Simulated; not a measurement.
All-electron atom: Pa54+ in [Kr] 4d1. Calculated with a radial shooting solver on a logarithmic mesh with Libxc functionals: scalar-relativistic Kohn-Sham, SCAN, spin-polarised, spherical densities, finite nucleus; open shells are filled with parallel spins first (spin-orbit coupling, left out, can overturn this in heavy ions); meta-GGA in the generalised Kohn-Sham scheme; Fermi nuclear charge, rms radius 5.6995 fm.

Normalised radial functions P(r) = r R(r), r in bohr:

| r | 3d up | 4p up | 4d up |
|---|---|---|---|
| 0.0006217 | 0.0000 | 0.0056 | 0.0000 |
| 0.0008839 | 0.0001 | 0.0099 | 0.0001 |
| 0.001267 | 0.0002 | 0.0177 | 0.0001 |
| 0.001816 | 0.0005 | 0.0314 | 0.0003 |
| 0.002582 | 0.0012 | 0.0548 | 0.0008 |
| 0.003701 | 0.0032 | 0.0959 | 0.0022 |
| 0.005263 | 0.0081 | 0.1635 | 0.0054 |
| 0.007543 | 0.0207 | 0.2746 | 0.0138 |
| 0.01073 | 0.0507 | 0.4369 | 0.0339 |
| 0.01537 | 0.1230 | 0.6554 | 0.0819 |
| 0.02204 | 0.2842 | 0.8758 | 0.1880 |
| 0.03133 | 0.6004 | 0.9549 | 0.3923 |
| 0.04491 | 1.1620 | 0.6629 | 0.7387 |
| 0.06386 | 1.9236 | -0.1332 | 1.1496 |
| 0.09153 | 2.6332 | -1.1124 | 1.3334 |
| 0.1301 | 2.7323 | -1.2039 | 0.7712 |
| 0.1865 | 1.9367 | 0.2875 | -0.6967 |
| 0.2674 | 0.8059 | 1.9716 | -1.9766 |
| 0.3802 | 0.1672 | 1.7848 | -1.7224 |
| 0.5449 | 0.0117 | 0.5635 | -0.5966 |
| 0.7748 | 0.0002 | 0.0545 | -0.0695 |

3d up: eigenvalue -6313.5 eV, 0 radial nodes, <r> = 0.137 bohr, 90 % of the charge inside 0.211 bohr. 4p up: eigenvalue -3467.5 eV, 2 radial nodes at r = 0.0609, 0.177 bohr, <r> = 0.311 bohr, 90 % of the charge inside 0.443 bohr. 4d up: eigenvalue -3129.1 eV, 1 radial node at r = 0.160 bohr, <r> = 0.308 bohr, 90 % of the charge inside 0.447 bohr.

Empty levels of this run are not shown, since the potential may be unsettled where no density lies.

Timing: the run behind this took 0.16 s on one thread (processor not recorded).
